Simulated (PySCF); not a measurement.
Someone meant to run CASSCF(4,6)/STO-3G in PySCF on C$_{3}$H$_{12}$BNOSi, singlet, geometry from GFN2-xTB.

The PySCF input:
```python
from pyscf import gto, scf, mcscf
import numpy

mol = gto.M(
    atom='''
B     0.20258545    0.49770903    0.05887000
C     0.99639569    1.80543966   -0.40862246
H     1.85001936    2.01218177    0.23351977
H     0.36275213    2.68981861   -0.39815673
H     1.37237613    1.68600055   -1.42122191
N    -0.38109270    0.40071835    1.33007767
C    -0.34401172    1.42790448    2.34344117
C    -1.10441323   -0.77181950    1.77103299
H    -1.35996968    1.73911859    2.60948181
H     0.14355536    1.05310910    3.24986870
H     0.20374505    2.29229483    1.98329432
H    -0.63577934   -1.19770429    2.66435257
H    -2.14001843   -0.51371361    2.01605540
H    -1.10126610   -1.51520831    0.97916703
O     0.07664865   -0.55731105   -0.77701727
Si    0.28925018   -1.35934121   -2.14190965
H    -1.05104542   -1.79031590   -2.54683477
H     1.16067496   -2.48956481   -1.81160373
H     0.89916133   -0.53947253   -3.19505305
''',
    basis='sto-3g',
    verbose=4,
)

mf = scf.RHF(mol)
mf.kernel()
mc = mcscf.CASSCF(mf, 6, 5)
mc.fix_spin_(ss=0.0)
mc.kernel()
occ = numpy.linalg.eigvalsh(mc.fcisolver.make_rdm1(mc.ci, mc.ncas, mc.nelecas))[::-1]
ss = mc.fcisolver.spin_square(mc.ci, mc.ncas, mc.nelecas)[0]
print('natural occupations', occ.round(4), ' <S^2>', round(ss, 4))
```

The log (banner, timings and long lists left out):

```
******** <class 'pyscf.scf.hf.RHF'> ********
method = RHF
initial guess = minao
damping factor = 0
level_shift factor = 0
DIIS = <class 'pyscf.scf.diis.CDIIS'>
diis_start_cycle = 1
diis_space = 8
diis_damp = 0
SCF conv_tol = 1e-09
SCF conv_tol_grad = None
SCF max_cycles = 50
direct_scf = True
direct_scf_tol = 1e-13
Set gradient conv threshold to 3.16228e-05
Initial guess from minao.
init E= -557.927665901735
  HOMO = -0.234587937210836  LUMO = 0.195039061557817  gap/eV = 11.69075
cycle= 1 E= -556.80537347531  delta_E= 1.12  |g|= 0.519  |ddm|= 5.04
  HOMO = -0.188791099570174  LUMO = 0.415907191249163  gap/eV = 16.45468
cycle= 2 E= -556.895583366754  delta_E= -0.0902  |g|= 0.179  |ddm|= 0.942
  HOMO = -0.267575442314262  LUMO = 0.384400002278896  gap/eV = 17.74116
cycle= 3 E= -556.905230643088  delta_E= -0.00965  |g|= 0.0361  |ddm|= 0.263
  HOMO = -0.273283800753944  LUMO = 0.380153221365774  gap/eV = 17.78093
cycle= 4 E= -556.905827918986  delta_E= -0.000597  |g|= 0.0071  |ddm|= 0.0746
  HOMO = -0.270545658764225  LUMO = 0.382141222027358  gap/eV = 17.76051
cycle= 5 E= -556.905846261267  delta_E= -1.83e-05  |g|= 0.00152  |ddm|= 0.0113
  HOMO = -0.270819939073824  LUMO = 0.382392217908137  gap/eV = 17.77481
cycle= 6 E= -556.905848286909  delta_E= -2.03e-06  |g|= 0.000548  |ddm|= 0.00417
  HOMO = -0.270847440479624  LUMO = 0.382252968723237  gap/eV = 17.77177
cycle= 7 E= -556.905848478831  delta_E= -1.92e-07  |g|= 0.00011  |ddm|= 0.00138
  HOMO = -0.270868966897212  LUMO = 0.382246580476797  gap/eV = 17.77218
cycle= 8 E= -556.905848488658  delta_E= -9.83e-09  |g|= 2.57e-05  |ddm|= 0.000321
  HOMO = -0.270859658824389  LUMO = 0.382254073122704  gap/eV = 17.77213
cycle= 9 E= -556.905848489065  delta_E= -4.07e-10  |g|= 4.93e-06  |ddm|= 6.49e-05
  HOMO = -0.270860340753181  LUMO = 0.382252760110062  gap/eV = 17.77211
Extra cycle  E= -556.905848489077  delta_E= -1.14e-11  |g|= 1.88e-06  |ddm|= 8.88e-06
converged SCF energy = -556.905848489077
Traceback (most recent call last):
  File "input.py", line 34, in <module>
  File "site-packages/pyscf/mcscf/mc1step.py", line 870, in kernel
  File "site-packages/pyscf/mcscf/casci.py", line 875, in check_sanity
  File "site-packages/pyscf/mcscf/casci.py", line 825, in ncore
AssertionError
```

Question: What went wrong, and how is it mended?

Answer: The active electrons leave an odd number for the core. The run stops with an error: `AssertionError`. Mend: 4 active electrons.
```diff
 mf.kernel()
-mc = mcscf.CASSCF(mf, 6, 5)
+mc = mcscf.CASSCF(mf, 6, 4)
 mc.fix_spin_(ss=0.0)
```
The mended run converges to -556.93249 Eh.
